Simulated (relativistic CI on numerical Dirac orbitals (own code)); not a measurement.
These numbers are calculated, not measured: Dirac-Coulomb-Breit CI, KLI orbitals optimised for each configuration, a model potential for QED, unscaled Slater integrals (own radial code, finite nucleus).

The strongest absorption lines from the ground level of an ion, among the configurations computed and to levels below about 549 eV (vacuum wavelength in Å, gf): 55.014 (0.13), 59.334 (1.8), 63.176 (13), 65.822 (1.2), 79.727 (0.38), 86.818 (0.0025).

Which ion is it?
A. Fm XXV
B. No XXV
C. Fm XXI
D. Fm XXIII

D. Fm XXIII has 78 electrons and the ground level 5s2 5p6 5d10 1S_0; the strongest line goes to 5s2 5p6 5d9 5f 1P°_1. The pattern of lines fixes the number of electrons, and along that sequence the line energies rise steadily with the charge (about as its square where n changes within one kind of shell, about linearly where n is kept but much faster in heavy ions where fine structure, which grows about as Z⁴, sets the gap, and irregularly where shells cross), which fixes Z. Configurations outside the model, such as inner-shell arrays, can give stronger lines. At this charge energies of transitions that change n are usually good to better than 1 %, and those within a shell (Δn = 0) to a few per cent.

LS names give the leading component of a level, which can be under half, so a name can repeat, a term be missing and a line seem to break the LS rules.

The calculation behind this needed 1.3 s of wall time on one thread of Arm Neoverse N1. The host was shared with other jobs, which can slow a run.
